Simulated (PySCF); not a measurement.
The PySCF input:
```python
from pyscf import gto, scf, cc

mol = gto.Mole()
mol.atom = '''
    O    -1.266836    0.436461   -0.024666
    S    -0.018368   -0.373545    0.019250
    O     1.303571    0.310630   -0.013833
'''
mol.basis = '6-31g'
mol.charge = 0
mol.spin = 2
mol.verbose = 4
mol.build()

mf = scf.UHF(mol)
mf.kernel()

mycc = cc.CCSD(mf)
mycc.diis_space = 3
mycc.kernel()
print('E(CCSD) = %.10f' % mycc.e_tot)
```

Task: Estimate the nuclear repulsion energy that CCSD/6-31G (PySCF) returns for this input.

Result: 104.1485 Eh

Task: Give the MP2 correlation energy at the level CCSD/6-31G.

Result: -0.3180 Eh

These values belong to the state on which the SCF converged, which isn't shown to be the lowest.
